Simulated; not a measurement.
Isolated molecules relaxed with PBE0-D4/def2-TZVP; ΔE leaves out vibrations. CCSD(T)/CBS adds triple-zeta CCSD(T) − MP2 to the extrapolated MP2 energy (def2 sets, frozen cores). This one scheme is used for every species. DFT in def2-TZVPP. For Se outer-core shells are correlated without core-valence functions, which leaves a few kJ/mol of doubt a bond. Scalar relativity is left out up to krypton. One conformer a species, not always the lowest.

Reaction (cleavage of the B–B bond): `ClBB[SeH]` + `C=N` → `C=NB[SeH]` + `BCl`

| level | ΔE (eV) |
| --- | --- |
| PBE-QIDH | -0.98 |
| RPA@PBE/def2-TZVPP | -0.83 |

(1) What does CCSD(T)/CBS give? (An estimate is asked.)

Largest T1 diagnostic among the species: 0.014.

## Answers

(1) Computed: -0.92 eV. The listed levels differ from it by -0.06, 0.09 eV.

From BLYP to BHLYP (50 % exact exchange), in def2-TZVPP and without D4, ΔE moves by +0.03 eV. At CCSD(T), def2-SVP lies −0.14 eV from the extrapolated value and def2-TZVPP +0.01 eV.

CCSD(T)/CBS has its own doubt, a few kJ/mol and more with outer-core shells, so smaller differences from it don't rank the levels.

Wall times of runs on species here (4 to 8 atoms): PBE0-D4/def2-TZVPP single point (4 runs), 0.55 to 5.5 s each; PBE0-D4/def2-TZVP vibrational analysis (4 runs), 3.1 s to 2.5 min each. They ran on 2 threads of Arm Neoverse V1 or Arm Neoverse V2 (where recorded). Some hosts were shared, and the program was a development build.
